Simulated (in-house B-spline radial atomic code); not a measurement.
# RPA and G0W0 on LC-wPBE: No

Configuration [Rn] 5f14 7s2, mean-field start LC-wPBE. Computed with an all-electron radial atomic-structure program (B-spline basis): all electrons, scalar-relativistic (spin-free one-electron X2C), finite nucleus, each spin shell either full or empty, empty states to l = 9 with an (l + 1/2)⁻⁴ tail; G0W0 by contour deformation at full frequency.

Without the two-electron picture change, the correlation of inner shells comes somewhat too large for so heavy an element.

Command:
```bash
python run_gw.py task.json out
```
Settings (radii: box in bohr, nucleus in fm):
```
Z                        102
electrons                102
configuration            [Rn] 5f14 7s2
hamiltonian              x2c
method                   lc_wpbe
lmax                     9
rms_radius               5.89892
spin_polarised           False
box_radius               40
intervals                71
ion_configuration        [Rn] 5f14 7s1
```

Time taken, with all properties: 40 s on 1 thread of Arm Neoverse N1 (shared host).

Energies (hartree):

| term | value |
| --- | --- |
| mean-field total | -36600.65432 |
| Hartree-Fock functional on these orbitals | -36588.95850 |
| direct second order | -11.298 |
| second-order exchange | 2.6973 |
| SOSEX correction | 2.5157 |

Question: What is the RPA correlation energy, and what remains with SOSEX?

Answer: RPA gives -9.7442 hartree (-2.6 eV per electron); RPA + SOSEX gives -7.2285, and the second-order doubles -8.6011 hartree (no singles). SOSEX takes back 26 % of the RPA value.

Quasi-particle levels (eV):

```csv
level,occupied,mean field,Σx - vxc,Σc,QP weight,G0W0
7s,yes,-6.427,0.90,?,?,?
```

G0W0 = mean field + (Σx - vxc) + Σc, with Σc (partial-wave tail included) taken at the quasi-particle energy. Only the outer levels were computed. Levels of low weight are left out.

Question: Where does G0W0 put 7s?

Answer: At -6.728 eV, with Σc = -1.20 eV and a quasi-particle weight of 0.945. The tabulated removal energy is 6.626 eV (NIST, measured); the calculation leaves out spin-orbit coupling, Breit and QED terms, and what these don't explain is the method's own error.

Question: What does it cost to remove one electron (to [Rn] 5f14 7s1) by differences of total energies, each species on its own start (correlation terms add to the Hartree-Fock functional)?

Answer: LC-wPBE 6.252 eV, Hartree-Fock functional 5.353 eV, + RPA 6.515 eV, + RPA + SOSEX 6.287 eV, + second order 7.055 eV. Tabulated: 6.626 eV (NIST, measured); the calculation leaves out spin-orbit coupling, Breit and QED terms, and what these don't explain is the method's own error.
